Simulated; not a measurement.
Reaction (formal exchange of groups at a C–O bond): `CCOC(F)F` + `ClC1=N[SiH2]1` → `FC(F)[SiH]1N=C1Cl` + `CCO`

Computed with an electronic-structure code on PBE0-D4/def2-TZVP structures; ΔE is electronic, products minus reactants. CCSD(T)/CBS adds triple-zeta CCSD(T) − MP2 to the extrapolated MP2 energy (def2 sets, frozen cores). Functionals use def2-TZVPP. B3LYP here is the variant with VWN-RPA as its local correlation; programs differ in this. One conformer a species, not always the lowest.

`CCOC(F)F`:

```xyz
12

C     1.358    0.615    1.011
C     0.488   -0.289    0.181
O    -0.618    0.475   -0.293
C    -1.551   -0.247   -0.945
F    -2.604    0.550   -1.160
F    -1.097   -0.654   -2.162
H     1.722    1.452    0.413
H     2.219    0.059    1.387
H     0.803    1.013    1.862
H     0.114   -1.132    0.777
H     1.041   -0.696   -0.672
H    -1.874   -1.145   -0.401
```

`ClC1=N[SiH2]1`:

Cartesian coordinates in Å:
```
Cl -0.858 -1.394 -2.058
C -0.129 -0.491 -0.803
N 1.070 -0.109 -0.668
Si 0.039 0.416 0.711
H -0.329 1.842 0.807
H 0.207 -0.264 2.010
```

`FC(F)[SiH]1N=C1Cl`:

```xyz
9

F    -0.945    1.481   -0.936
C     0.342    1.275   -0.561
F     0.704    2.280    0.291
Si    0.513   -0.404    0.343
N    -0.189   -1.836   -0.474
C    -0.876   -1.484    0.532
Cl   -2.301   -2.151    1.182
H     0.968    1.366   -1.457
H     1.785   -0.527    1.080
```

`CCO`:

Z-matrix (Å, degrees):
```
C
C 1 1.513
H 1 1.092 2 110.6
H 1 1.093 2 110.8 3 120.4
H 1 1.095 2 111.1 3 -120.1
O 2 1.413 1 112.9 3 56.8
H 2 1.099 1 110.2 3 -178.8
H 2 1.093 1 110.3 3 -60.9
H 6 0.961 2 108.2 1 58.8
```

Question: Is it downhill or uphill in electronic energy at CCSD(T)/CBS, and by how much? (An estimate is asked.)

Answer: Computed: Uphill: ΔE = +0.32 eV.

Question: What do these levels give: r2SCANh-D4, revPBE, B3LYP, CAM-B3LYP, RPA@PBE/def2-TZVPP, MP2/def2-SVP? (Best estimate.)

Answer: The calculation gave: r2SCANh-D4 0.38, revPBE 0.22, B3LYP 0.32, CAM-B3LYP 0.38, RPA@PBE/def2-TZVPP 0.38, MP2/def2-SVP 0.61 eV.

Largest T1 diagnostic among the species: 0.015.

Leaving LDA and LC-ωPBE aside and taking each functional with its dispersion term where it has one, the values, not all of them listed here, spread over 0.18 eV, from revPBE-D4 to B97M-V. LDA lies +0.14 eV from PBE without D4. In def2-TZVPP, CCSD(T) changes the Hartree–Fock value by −0.16 eV (the triples alone add −0.01 eV) and MP2 changes it by −0.17 eV.

Wall times of runs on species here (6 to 12 atoms): revPBE-D4/def2-TZVPP single point (4 runs), 1.5 to 3 s each; PBE0-D4/def2-TZVPP single point (4 runs), 2.2 to 5.5 s each; r2SCANh-D4/def2-TZVPP single point (4 runs), 3.4 to 8.5 s each; CCSD(T)/def2-SVP single point (4 runs), 1.3 to 12 s each; PBE0-D4/def2-TZVP relaxation (4 runs), 14 to 66 s each; CCSD(T)/def2-TZVPP single point (4 runs), 27 s to 6.8 min each. They ran on 2 to 4 threads of Arm Neoverse V1 or Arm Neoverse V2 (where recorded). Some hosts were shared, so the times are rough. The program was a development build.
